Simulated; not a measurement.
The numbers below are computed, except where a source is named.
La13+, configuration [Ar] 3d10 4s2 4p(1/2: 1, 3/2: 4) 4d(3/2: 4, 5/2: 5) (not the ground configuration). Level of theory: Dirac Kohn-Sham, BLYP, spin-unpolarised, spherical densities, finite nucleus; Fermi nuclear charge, rms radius 4.855 fm (a radial shooting solver on a logarithmic mesh with Libxc functionals).

Unscreened Slater integrals over Kohn-Sham orbitals (hartree). Large and small components are both included.

integral           value
F0(4d5/2,4d5/2)   1.2420
F2(4d5/2,4d5/2)  0.63743
F4(4d5/2,4d5/2)  0.42947
F0(4d5/2,4d3/2)   1.2485
F2(4d5/2,4d3/2)  0.64033
G2(4d5/2,4d3/2)  0.63934
G4(4d5/2,4d3/2)  0.43077
F0(4d5/2,4p3/2)   1.2786
F2(4d5/2,4p3/2)  0.66096
G1(4d5/2,4p3/2)  0.83769
G3(4d5/2,4p3/2)  0.52788
F0(4d5/2,4p1/2)   1.2996
G3(4d5/2,4p1/2)  0.53217
F0(4d3/2,4d3/2)   1.2551
F2(4d3/2,4d3/2)  0.64345
F0(4d3/2,4p3/2)   1.2857
F2(4d3/2,4p3/2)  0.66470
G1(4d3/2,4p3/2)  0.84084
G3(4d3/2,4p3/2)  0.53036
F0(4d3/2,4p1/2)   1.3072
G1(4d3/2,4p1/2)  0.85503
F0(4p3/2,4p3/2)   1.3204
F2(4p3/2,4p3/2)  0.69496
F0(4p3/2,4p1/2)   1.3435
G2(4p3/2,4p1/2)  0.70218
F0(4p1/2,4p1/2)   1.3685

Run time: the run behind this took 0.15 s of wall time on one thread (processor not recorded).
